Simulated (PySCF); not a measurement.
**Simulated absorption spectrum**

Species: C₆H₁₀O₃Si.
SMILES: `CO[SiH](OC)c1ccco1`

Computed with TDDFT wB97X-D/def2-SVPD, vertical, gas phase, core orbitals frozen in the response (PySCF 2.14.0, density-fitted response routines). Geometry: PBE0-D3(BJ)/def2-SVP, one conformer, isolated molecule. Torsions of this conformer, `[CH3:1][O:2][SiH:3]([O:4][CH3:5])[c:6]1[cH:7][cH:8][cH:9][o:10]1`: C1–O2–Si3–O4 -53°, O2–Si3–O4–C5 173°, O2–Si3–C6–C7 2°.

Each state is given a Gaussian of 0.25 eV full width at half maximum, with ε(max) = 2.175×10⁸ f / Δν̃ (Δν̃ the width in cm⁻¹). The width is an assumption, not a result. The curve ends short of the highest state used, and states not computed would add to its high-energy end.

```tsv
E (eV)	ε (L mol⁻¹ cm⁻¹)
5.54	69
5.62	740
5.70	4510
5.78	15586
5.86	30525
5.94	33882
6.03	19328
6.11	6419
6.19	1208
6.27	129
6.35	8
6.43	1
6.51	12
6.59	77
6.67	289
6.76	655
6.84	760
6.92	559
7.00	400
7.08	432
7.16	439
7.24	293
7.32	123
7.40	93
```

(1) Where are the band maxima, and which computed states make them?

(2) On this curve, what absorbance would a 10⁻³ mol/L sample give at 222 nm over a 1 cm path?

(3) Does any computed singlet lie in the visible range?

## Answers

(1) 210 nm (5.92 eV), ε about 35000, made up of S1 (100%); 182 nm (6.82 eV), ε about 770, made up of S2 (53%) and S3 (45%); 174 nm (7.13 eV), ε about 450, made up of S4 (35%) and S5 (62%) (ε in L mol⁻¹ cm⁻¹; maxima over ε = 5, shares over 10%). At its high-energy end, 7.40 eV, the curve is still rising (ε about 93, from S5 and S6). The states used: S1 5.91 eV (f 0.323); S2 6.81 eV (f 0.0038); S3 6.83 eV (f 0.0032); S4 7.08 eV (f 0.0016); S5 7.17 eV (f 0.0028); S6 7.72 eV (f 0.056); S7 7.76 eV (f 0.012); S8 7.85 eV (f 0.092); S9 7.93 eV (f 0.189); S10 8.00 eV (f 0.0041).

(2) 222 nm is 5.585 eV, where ε is about 280 L mol⁻¹ cm⁻¹, so A = ε c l ≈ 0.28 (Beer–Lambert, with the gas-phase spectrum and the assumed width).

(3) No computed singlet lies in the visible range (380 to 750 nm); the lowest, at 210 nm, stands 2.65 eV above its violet end (3.26 eV).

The vertical ionisation energy (ΔSCF) is 8.69 eV, 0.69 eV above S10.

Run time: the TDDFT wB97X-D/def2-SVPD run behind this (20 atoms in its input) took 6.5 min of wall time on one thread of Arm Neoverse N1, with a peak memory of 1.5 GiB. The host was shared with other jobs.
